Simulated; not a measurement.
Program: an electronic-structure code. Geometries: PBE0-D4/def2-TZVP. ΔE: electronic, gas phase. CCSD(T)/CBS is the MP2 limit (def2-TZVPP, def2-QZVPP) plus CCSD(T) − MP2 in def2-TZVPP, frozen cores. Functionals use def2-TZVPP. B3LYP here is the variant with VWN-RPA as its local correlation; programs differ in this. HSE06 is defined as in plane-wave codes. One conformer a species, not always the lowest.

Reaction (formal exchange of groups at a C–B bond): `CB(C)C` + `[CH3][Al]([NH2])[OH]` → `C[CH2][Al]([NH2])[OH]` + `CBC`

`CB(C)C`:

Cartesian coordinates in Å:
```
C 1.266 -0.872 -0.321
B -0.016 -0.024 -0.009
C -0.441 0.217 1.481
C -0.847 0.624 -1.171
H 1.301 -1.304 -1.324
H 1.456 -1.656 0.418
H 2.122 -0.185 -0.243
H -0.969 1.159 1.648
H 0.369 0.116 2.207
H -1.166 -0.578 1.719
H -0.847 0.046 -2.098
H -0.351 1.578 -1.409
H -1.875 0.879 -0.899
```

`[CH3][Al]([NH2])[OH]`:

Z-matrix (Å, degrees):
```
C
Al 1 1.941
H 1 1.094 2 111.0
H 1 1.094 2 110.9 3 -118.4
H 1 1.093 2 112.4 3 120.9
N 2 1.771 1 121.8 3 -125.2
O 2 1.701 1 118.1 3 54.9
H 6 1.007 2 123.8 1 0.2
H 6 1.006 2 126.3 1 -179.7
H 7 0.955 2 124.7 1 179.5
```

`C[CH2][Al]([NH2])[OH]`:

```xyz
13

C     0.744   -1.540   -0.771
C    -0.629   -0.927   -0.490
Al   -0.600    0.809    0.398
N     0.936    1.577    0.834
O    -2.080    1.571    0.748
H     0.668   -2.512   -1.269
H     1.314   -1.696    0.149
H     1.350   -0.897   -1.415
H    -1.231   -1.611    0.121
H    -1.195   -0.822   -1.423
H     1.054    2.465    1.291
H     1.836    1.165    0.647
H    -2.167    2.418    1.179
```

`CBC`:

Cartesian coordinates in Å:
```
C -0.100 -0.374 -1.326
B 0.466 0.325 -0.055
C -0.172 0.183 1.359
H 0.558 -1.240 -1.504
H -0.022 0.232 -2.232
H -1.116 -0.764 -1.227
H 1.449 1.012 -0.171
H 0.558 0.155 2.172
H -0.880 -0.642 1.466
H -0.742 1.113 1.518
```

```
             level  ΔE (kcal/mol)  difference from CCSD(T)/CBS
       LDA (SPW92)           17.2                          1.0
            PBE-D4           16.3                          0.1
         revPBE-D4           16.1                         -0.1
           BLYP-D4           15.9                         -0.3
         r2SCAN-D4           17.2                          1.0
            B97M-V           17.8                          1.6
          B3LYP-D4           16.0                         -0.2
        r2SCANh-D4           17.1                          0.9
        r2SCAN0-D4           17.0                          0.8
          HSE06-D4           16.3                          0.1
          BHLYP-D4           15.8                         -0.4
      CAM-B3LYP-D4           16.1                         -0.1
           ωB97X-V           15.7                         -0.5
           ωB97M-V           16.4                          0.2
            B2PLYP           16.1                         -0.1
          PBE-QIDH           16.3                          0.1
               PBE           16.3                          0.1
            revPBE           16.0                         -0.2
              BLYP           15.8                         -0.4
            r2SCAN           17.2                          1.0
              PBE0           16.3                          0.1
             B3LYP           16.0                         -0.2
           r2SCANh           17.1                          0.9
           r2SCAN0           17.0                          0.8
             BHLYP           15.9                         -0.3
         CAM-B3LYP           16.1                         -0.1
           LC-ωPBE           16.4                          0.2
RPA@PBE/def2-TZVPP           14.7                         -1.5
       HF/def2-SVP           14.4                         -1.8
      MP2/def2-SVP           15.1                         -1.1
     CCSD/def2-SVP           14.4                         -1.8
  CCSD(T)/def2-SVP           14.4                         -1.8
     HF/def2-TZVPP           14.8                         -1.4
    MP2/def2-TZVPP           16.4                          0.2
SCS-MP2/def2-TZVPP           15.4                         -0.8
   CCSD/def2-TZVPP           15.9                         -0.3
CCSD(T)/def2-TZVPP           16.0                         -0.2
SCS-MP2/def2-QZVPP           15.5                         -0.7
      HF/CBS(def2)           14.8                         -1.4
    CCSD/CBS(def2)           16.1                         -0.1
       CCSD(T)/CBS           16.2                            0
```

Largest T1 diagnostic among the species: 0.011.

In def2-TZVPP, CCSD(T) changes the Hartree–Fock value by +1.2 kcal/mol (the triples alone add +0.1 kcal/mol) and MP2 changes it by +1.6 kcal/mol. Leaving LDA and LC-ωPBE aside and taking each functional with its dispersion term where it has one, the values spread over 2.1 kcal/mol, from ωB97X-V to B97M-V. LDA lies +0.9 kcal/mol from PBE without D4.

CCSD(T)/CBS has its own doubt, a few kJ/mol and more with outer-core shells, so smaller differences from it don't rank the levels.

Wall times of runs on species here (10 to 13 atoms): LC-wPBE/def2-TZVPP single point, 1.8 s on 4 threads; BHLYP-D4/def2-TZVPP single point (4 runs), 1.4 to 3.6 s each on 2 to 4 threads; r2SCAN0-D4/def2-TZVPP single point (4 runs), 1.6 to 4.7 s each on 2 to 4 threads; r2SCANh-D4/def2-TZVPP single point (4 runs), 2 to 4.8 s each on 2 to 4 threads; wB97M-V/def2-TZVPP single point (4 runs), 4.2 to 11 s each on 2 to 4 threads; PBE0-D4/def2-TZVP vibrational analysis (4 runs), 69 s to 2.5 min each on 2 to 4 threads. They ran on Arm Neoverse V2 or Intel Xeon 6975P-C (where recorded). Some hosts were shared with other jobs. The program was a development build.
